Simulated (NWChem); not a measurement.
Species: GaNH4Cl2; SMILES of its parts N.[Cl][GaH][Cl]

```xyz
8

Ga    -0.0903     0.5354     0.0136
H     -0.3617     2.0546     0.2250
Cl     0.7961    -0.6196     1.6467
Cl     0.5272    -0.1651    -1.9650
N     -1.9403    -0.4572     0.0265
H     -2.7657     0.1272     0.1615
H     -2.0273    -0.9474    -0.8662
H     -1.9050    -1.1536     0.7739
```
Atoms are numbered in this order, from 1.

Geometry: optimised at PBE0/def2-SVP.

Task: Give the principal values of the shielding tensors (ppm) of Ga1, Cl3, N5 from Hartree-Fock/6-31G* (spherical d), GIAO (NWChem), with their diamagnetic and paramagnetic parts as GIAO splits them.

Result: 
| atom | σ11 | σ22 | σ33 | isotropic | diamagnetic | paramagnetic |
|---|---|---|---|---|---|---|
| Ga1 | 1635.2 | 1834.1 | 1917.2 | 1795.5 | 2641.6 | -846.1 |
| Cl3 | 973.8 | 1045.6 | 1079.2 | 1032.8 | 1148.5 | -115.6 |
| N5 | 220.5 | 239.3 | 249.9 | 236.6 | 324.3 | -87.7 |
